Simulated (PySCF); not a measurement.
## Simulated characterisation data

How the numbers were obtained: σ from GIAO-PBE0/pcSseg-1, B3LYP/pcJ-1 coupling constants, geometry: GFN2-xTB, in PySCF (fast rotation and ring inversion assumed for equivalent nuclei, isolated molecule, single conformer, non-relativistic Hamiltonian).

References, each an isolated molecule treated in the same way: ¹H (σref 31.72), ¹³C (σref 186.93) vs TMS. Multiplet labels drop J under 1 Hz and among equivalent protons, and merge close values. Unscaled 3J(H,H) run several per cent high. Splittings of carbon signals by F and P are missing where no couplings were computed. Where no couplings were computed, multiplicities follow the n + 1 count of equivalent neighbours, and m marks all less simple cases (inequivalent or close neighbours, rings, F or P nearby). Shifts are as computed. Against solution values, carbons near 30 ppm lie about +3 ppm off and those near 130 ppm about +5 ppm. Of 1211 compounds with measured shifts, 218 miss one by over three times the rms of a fit or turn the order of signals round; such compounds aren't used in these exercises.

Compound 1 (C5H14P2). ¹H NMR (400 MHz, computed): δ 2.68 (m, 2H), 1.33 (m, 4H), 1.21 (m, 6H), 0.96 (m, 2H). ¹³C{¹H} NMR (computed): δ 29.4, 16.1, 12.9. Structure: `PCP(CC)CC`.

Compound 2 (C9H8NP). ¹H NMR (400 MHz, computed): δ 9.30 (m, 1H), 8.87 (m, 1H), 3.64 (s, 1H), 1.90 (m, 1H), 1.34 (m, 2H), 1.09 (m, 2H). ¹³C{¹H} NMR (computed): δ 169.3 (C), 163.5 (CH), 153.8 (CH), 147.2 (C), 98.3 (CH), 88.6 (C), 24.4 (CH), 16.4 (CH2). Structure: SMILES C#Cc1cnc(C2CC2)cp1.

Compound 3 (C2H4O). ¹H NMR (400 MHz, computed): δ 10.02 (q, J = 3.6 Hz, 1H), 2.15 (d, J = 3.6 Hz, 3H). ¹³C{¹H} NMR (computed): δ 202.0, 34.4. Structure: acetaldehyde.

Wall times: B3LYP/pcJ-1 indirect spin-spin coupling (7 atoms), 5.2 s; PBE0/pcSseg-1 NMR shielding (3 runs, 7 to 21 atoms), 2.6 s to 2.1 min each. They ran on one thread of Arm Neoverse V1 (where recorded). This isn't a like-for-like benchmark. Some hosts were shared with other jobs.
